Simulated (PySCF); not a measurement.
## Removing the step error of a finite difference

System: C$_{5}$H$_{11}$Al, singlet, at a GFN2-xTB geometry (such geometries of metal compounds can be far from the true shape), atoms displaced at random by about 0.08 Å a coordinate. Level: HF/STO-3G, gradient (PySCF). Sums are taken with unrounded values, so a last digit can differ.

Central differences of the energy along y of atom 8 gave a gradient component of -0.002274 Eh/bohr at step 0.05 and -0.002333 Eh/bohr at step 0.2 (atomic units).

Extrapolate to zero step.

The leading error of a symmetric difference goes as h², so A(h) = A0 + c h². Then c = (-0.002333 - (-0.002274))/(0.2² - 0.05²) = -0.00157 (atomic units) and A0 = -0.002274 - c × 0.05² = -0.002270 Eh/bohr. The analytic value from the same program and level is -0.002270 Eh/bohr: the smaller step missed it by -0.000004, the extrapolation by 0.000000.
